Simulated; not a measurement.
Cd46+, configuration 1s1.75 2s0.25 (fractional occupations, a model configuration). All-electron calculation, Dirac Kohn-Sham, PBE, spin-unpolarised, spherical densities, finite nucleus; Fermi nuclear charge, rms radius 4.6087 fm. Program: a radial shooting solver on a logarithmic mesh with Libxc functionals.

Normalised radial functions P(r) = r R(r) (large component), r in bohr:

```
   r/bohr * 1s1/2 (the largest magnitude, 5.07, reaches the edge; | marks zero)
 0.001395 |          *
 0.001523 |           *
 0.001676 |            *
 0.001845 |             *
 0.002031 |              *
 0.002236 |                *
 0.002461 |                 *
 0.002709 |                  *
 0.002958 |                    *
 0.003256 |                     *
 0.003585 |                       *
 0.003946 |                         *
 0.004343 |                           *
 0.004781 |                             *
 0.005263 |                               *
 0.005747 |                                 *
 0.006326 |                                   *
 0.006963 |                                     *
 0.007665 |                                       *
 0.008437 |                                          *
 0.009287 |                                            *
  0.01022 |                                              *
  0.01116 |                                                *
  0.01229 |                                                 *
  0.01353 |                                                   *
  0.01489 |                                                    *
  0.01639 |                                                     *
  0.01804 |                                                      *
  0.01986 |                                                      *
  0.02169 |                                                      *
  0.02387 |                                                     *
  0.02628 |                                                    *
  0.02892 |                                                  *
  0.03184 |                                               *
  0.03505 |                                            *
  0.03858 |                                         *
  0.04212 |                                     *
  0.04637 |                                 *
  0.05104 |                             *
  0.05618 |                         *
  0.06185 |                     *
  0.06808 |                 *
  0.07494 |             *
  0.08183 |          *
  0.09007 |       *
  0.09915 |     *
   0.1091 |   *
   0.1201 |  *
   0.1322 | *
   0.1456 |*
    0.159 |*
    0.175 *
   0.1926 *
    0.212 *
   0.2334 *
   0.2569 *
   0.2828 *
   0.3088 *
   0.3399 *
   0.3741 *
   0.4118 *
```

1s1/2: eigenvalue -31327 eV, 0 radial nodes, <r> = 0.0302 bohr, 90 % of the charge inside 0.0541 bohr.

The run behind this took 0.04 s of wall time on one thread (processor not recorded).
